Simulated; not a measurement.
Neutral copernicium, [Rn] 5f14 6d10 7s2. All-electron calculation, non-relativistic Kohn-Sham, exchange-only LDA, spin-polarised, spherical densities, point nucleus. Program: a radial shooting solver on a logarithmic mesh with Libxc functionals. Every spin shell is full or empty, so the densities are truly spherical. Functionals are evaluated on that one density, not self-consistently. Rank these exchange functionals by their error against the exact value of the orbitals, and give that value: LDA, B88, PBE, PW86, SOGGA, APBE, SCAN, MS2, MVS.

Answer. Exact: -595.045 hartree. From best to worst, with 100 (|E| - |E exact|)/|E exact| (equal figures are ties): MVS 0.00, B88 +0.03, SCAN -0.06, APBE +0.16, PBE -0.35, PW86 -0.52, MS2 -0.70, SOGGA -1.59, LDA -3.28.

The calculation behind this needed 0.51 s of wall time on one thread (processor not recorded).
